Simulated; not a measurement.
A geometry optimisation was started from the structure below. Ge2Si, start arrangement: linear chain, atoms in the order Ge-Si-Ge; pre-relaxed with PBE0-D3(BJ)/def2-TZVP. The geometry shown is the pre-relaxed one.

```xyz
3

Ge     0.0000     0.0000    -2.2248
Si     0.0000     0.0000     0.0000
Ge     0.0000     0.0000     2.2248
```
Charge 0, spin multiplicity 1.

Level of theory: frozen-core MP2/def2-TZVP, restricted.

The run did not converge; its last values are not results. Cause: geometry relaxation stalled after 53 steps at max|allowed force component| = 6.75e-1 eV/Å: a line search along the steepest descent rejected every trial down to a displacement of 9.4e-6 Å, where the energy changed by +3.83e-4 eV against the -1.27e-5 eV the forces predict. The energy disagrees with the forces at that scale, which further steps cannot mend.

It made 53 energy evaluations.
